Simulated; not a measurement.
Neutral mercury, 80 electrons, occupied as [Hg].

Calculated with a radial shooting solver on a logarithmic mesh with Libxc functionals: scalar-relativistic Kohn-Sham, LB94 model potential, spin-unpolarised, spherical densities, finite nucleus; Fermi nuclear charge, rms radius 5.4648 fm.

Energy parts (hartree):
kinetic: 22067.4467
electron-nucleus: -48942.4957
Hartree: 7627.4376
(The LB94 potential has no energy functional, so no total or exchange-correlation energy is given.)

Orbitals (lengths in bohr, moments of r in powers of bohr; r(max) is where P^2 peaks):
| orbital | occ. | eigenvalue (hartree) | r(max) | <1/r> | <r^2> |
|---|---|---|---|---|---|
| 1s | 2 | -3065.334 | 0.01022 | 97.63 | 0.0003799 |
| 2s | 2 | -544.1201 | 0.05909 | 22.91 | 0.005778 |
| 2p | 6 | -469.6111 | 0.04901 | 20.32 | 0.004879 |
| 3s | 2 | -129.5405 | 0.1667 | 8.487 | 0.03722 |
| 3p | 6 | -107.9963 | 0.1663 | 7.731 | 0.03831 |
| 3d | 10 | -85.24407 | 0.1353 | 7.275 | 0.03172 |
| 4s | 2 | -28.61676 | 0.3759 | 3.633 | 0.1802 |
| 4p | 6 | -21.58387 | 0.3962 | 3.276 | 0.2060 |
| 4d | 10 | -13.20307 | 0.4034 | 2.944 | 0.2326 |
| 4f | 14 | -3.90083 | 0.3664 | 2.545 | 0.2773 |
| 5s | 2 | -4.59597 | 0.8220 | 1.523 | 0.9007 |
| 5p | 6 | -2.67109 | 0.9234 | 1.290 | 1.212 |
| 5d | 10 | -0.57161 | 1.162 | 0.8951 | 2.603 |
| 5f | 0 | -0.02543 | 18.60 | 0.05501 | 472.6 |
| 6s | 2 | -0.44314 | 2.149 | 0.4958 | 7.535 |
| 6p | 0 | -0.19503 | 3.022 | 0.3342 | 16.29 |
| 6d | 0 | -0.05097 | 7.399 | 0.1318 | 103.6 |
| 7s | 0 | -0.09414 | 6.500 | 0.1703 | 62.66 |

The highest occupied level is 6s at -12.058 eV. The density falls to 0.001 e/bohr^3 at r = 4.19 bohr. The electron density at the nucleus is 2.502e+06 e/bohr^3 (large components only).

The run behind this took 4.8 s of wall time on one thread (processor not recorded).
